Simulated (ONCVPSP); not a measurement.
**PBE ONCV dataset for radium (Ra), scalar-relativistic all-electron reference.**

- Element: radium (Ra)
- Generator: ONCVPSP 4.0.1
- Type: optimised norm-conserving Vanderbilt (ONCV)
- Functional: PBE
- Relativity: scalar-relativistic
- Frozen core: [Xe] 4f14 5d10
- Valence charge: 10
- Reference configuration: 6s2 6p6 7s2
- Partial waves: 6s+7s: rc 2.85 bohr, ncon 5, nbas 8, qcut 3.9 1/bohr, 3 projectors, debl 1.5 Ha; 6p: rc 3.50 bohr, ncon 5, nbas 8, qcut 3.7 1/bohr, 1 projector; d scattering state at 0.34 Ha: rc 2.85 bohr, ncon 4, nbas 7, qcut 3.9 1/bohr, local
- Local potential: the d channel
- Core correction: polynomial model core, fcfact 0.65

In the d channel the program set the typed energies aside and used 0.050 Ha.

- Cutoffs needed: 6.6 Ha and 12 Ha (the cutoffs (Ha) at which the residual kinetic energy of the hardest occupied pseudo-wave falls to 1 and 0.1 mHa per electron)
- Ghost test: no bound ghost flagged; no localised positive-energy state flagged
- Largest excitation error: +68 meV (all-electron minus pseudo) for 6s2 6p6 7s0 7p1, out of 4 test configurations
- rms error of d²Exc/dni dnj: 4.76 mHa without and 1.35 mHa with the model core

The ONCVPSP run behind this took 6.2 s of wall time on one thread (processor not recorded).
